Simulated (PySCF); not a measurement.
A PySCF script (with the pyscf-properties extension) for the NMR shieldings of SMILES CC[C@@H]1C=C[C@@H](OC)[GeH2]1, C7H14GeO, on a GFN2-xTB geometry:

```python
import basis_set_exchange as bse
import numpy as np
from pyscf import gto, dft
from pyscf.prop import nmr

atoms = """
C    -3.386436   -0.446663   -0.119872
C    -2.370822    0.685315   -0.102658
C    -1.004623    0.202689    0.380145
C    -0.011885    1.324181    0.468082
C     1.221577    1.190888    0.004404
C     1.650715   -0.120261   -0.591247
O     2.337690   -0.960838    0.332763
C     3.589151   -0.475798    0.745108
Ge   -0.067916   -1.102241   -0.813732
H    -4.347028   -0.099293   -0.492916
H    -3.527715   -0.847316    0.881630
H    -3.033617   -1.253559   -0.762944
H    -2.267310    1.098624   -1.109298
H    -2.728006    1.486722    0.551205
H    -1.126423   -0.228502    1.380019
H    -0.347505    2.249691    0.919257
H     1.942851    1.994553    0.063288
H     2.284870    0.048405   -1.472599
H     4.058987   -1.274733    1.317213
H     4.217695   -0.229376   -0.120319
H     3.493875    0.413556    1.378313
H    -0.622135   -1.111597   -2.220686
H     0.039256   -2.517463   -0.332141
"""
names = dict.fromkeys(["C", "O", "Ge", "H"], "pcSseg-1")
basis = {el: gto.basis.parse(bse.get_basis(n, elements=[el], fmt="nwchem")) for el, n in names.items()}
mol = gto.M(atom=atoms, basis=basis, charge=0, verbose=0)
mf = dft.RKS(mol, xc="PBE0")
mf.grids.level = 2
mf.grids.alignment = dft.numint.BLKSIZE   # the property module wants whole blocks of grid points
mf.conv_tol = 1e-9
mf.kernel()

calc = nmr.RKS(mf)   # GIAO
C = mf.mo_coeff
Co = C[:, mf.mo_occ > 0]
resp = mf.gen_response(singlet=True, hermi=2)
def vind(x):   # induced exchange potential for any number of trial vectors
    d = np.einsum("pi,xij,qj->xpq", C, 2 * x.reshape(-1, C.shape[1], Co.shape[1]), Co, optimize=True)
    return np.einsum("xpq,pi,qj->xij", resp(d - d.transpose(0, 2, 1)), C, Co, optimize=True).ravel()
mo1, _ = nmr.rhf.solve_mo1(calc, with_cphf=vind)
sigma = calc.kernel(mo1)
for i, s in enumerate(sigma):   # ppm
    w = np.linalg.eigvalsh((s + s.T) / 2)
    print("%2d %-2s iso %8.1f  s11 %8.1f  s22 %8.1f  s33 %8.1f" % (i, mol.atom_pure_symbol(i), w.mean(), *w))
```

Q: Give the expected output.

A: 
```
 0 C  iso    168.2  s11    156.1  s22    161.9  s33    186.5
 1 C  iso    155.8  s11    145.5  s22    151.9  s33    170.0
 2 C  iso    146.4  s11    126.8  s22    142.5  s33    169.8
 3 C  iso     32.2  s11    -74.3  s22     43.7  s33    127.1
 4 C  iso     49.8  s11    -61.4  s22     62.9  s33    147.8
 5 C  iso    106.0  s11     80.2  s22     91.3  s33    146.6
 6 O  iso    286.6  s11    250.7  s22    281.9  s33    327.3
 7 C  iso    127.2  s11     90.5  s22    108.2  s33    183.0
 8 Ge iso   1424.0  s11   1311.2  s22   1416.6  s33   1544.2
 9 H  iso     30.4  s11     25.6  s22     27.1  s33     38.5
10 H  iso     30.7  s11     26.9  s22     28.4  s33     36.9
11 H  iso     30.9  s11     25.4  s22     32.4  s33     34.9
12 H  iso     30.6  s11     26.7  s22     29.7  s33     35.4
13 H  iso     29.8  s11     24.5  s22     28.7  s33     36.2
14 H  iso     29.2  s11     25.4  s22     28.3  s33     34.0
15 H  iso     25.3  s11     22.7  s22     25.4  s33     27.7
16 H  iso     25.2  s11     22.9  s22     25.2  s33     27.4
17 H  iso     27.5  s11     25.1  s22     26.7  s33     30.8
18 H  iso     28.0  s11     23.7  s22     25.4  s33     35.0
19 H  iso     28.8  s11     25.0  s22     26.2  s33     35.1
20 H  iso     28.1  s11     23.4  s22     26.4  s33     34.4
21 H  iso     27.5  s11     20.8  s22     23.3  s33     38.5
22 H  iso     27.4  s11     20.6  s22     22.8  s33     38.8
```

These numbers come from an equivalent density-fitted implementation of the same equations, which agrees with the script to about 0.01 ppm for H and up to a few tenths of a ppm for heavy atoms, so last digits may differ.

Relativistic effects, spin–orbit coupling among them, are left out; they matter for Ge and for the light atoms bonded to it.

Size and cost of the density-fitted run: 247 basis functions, 60 s wall time on 1 thread of an Arm Neoverse V2, shared host; peak memory 1.1 GiB.
